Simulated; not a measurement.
Reactions of CH₄ClFOSi (`FCO[SiH2]Cl`).

Computed with an electronic-structure code on PBE0-D4/def2-TZVP structures; ΔE is electronic, products minus reactants. CCSD(T)/CBS adds triple-zeta CCSD(T) − MP2 to the extrapolated MP2 energy (def2 sets, frozen cores). This one scheme is used for every species. Functionals use def2-TZVPP. B3LYP here is the variant with VWN-RPA as its local correlation; programs differ in this. Each species was taken in one conformer, which may not be the lowest.

```
                                                     reaction  CCSD(T)/CBS(def2) (kJ/mol)
                     `FCO[SiH2]Cl` + H₂O → `O[SiH2]OCF` + HCl                           1
`FCO[SiH2]Cl` + `C[SiH](S)Cl` → `C[SiH](Cl)S[SiH2]Cl` + `OCF`                          27
                               `FCO[SiH2]Cl` → `O[SiH](F)CCl`                        -129
                               `FCO[SiH2]Cl` → `CO[SiH](F)Cl`                        -210
      `FCO[SiH2]Cl` + `N[SiH2]F` → `F[SiH2]N[SiH2]Cl` + `OCF`                           ?
                       `FCO[SiH2]Cl` + H₂ → `FCO[SiH3]` + HCl                          90
                     `FCO[SiH2]Cl` + H–F → `FCO[SiH2]F` + HCl                         -41
      `FCO[SiH2]Cl` + `C[SiH2]O` → `C[SiH2]O[SiH2]Cl` + `OCF`                         -29
  `FCO[SiH2]Cl` + `F[SiH](F)S` → `F[SiH](F)S[SiH2]Cl` + `OCF`                           ?
                            `FCO[SiH2]Cl` → `OCF` + `[SiH]Cl`                           ?
```

Question: Fill in the missing values. (Best estimate.)

Answer: the program gave: `FCO[SiH2]Cl` + `N[SiH2]F` → `F[SiH2]N[SiH2]Cl` + `OCF`: +29.3 kJ/mol; `FCO[SiH2]Cl` + `F[SiH](F)S` → `F[SiH](F)S[SiH2]Cl` + `OCF`: +31.2 kJ/mol; `FCO[SiH2]Cl` → `OCF` + `[SiH]Cl`: +292.4 kJ/mol.

Largest T1 diagnostic: 0.013, for `[SiH]Cl`.

Wall-clock times of runs on species here (2 to 12 atoms): PBE0-D4/def2-TZVPP single point (20 runs), 0.05 to 7.5 s each on 2 to 4 threads, plus one NVIDIA H100 GPU for one of the runs; PBE0-D4/def2-TZVP vibrational analysis (18 runs), 0.15 s to 5.6 min each on 2 to 4 threads. They ran on various AMD EPYC, Arm Neoverse and Intel Xeon processors (where recorded). Some hosts and some GPUs were shared, so the times are rough. The program was a development build.
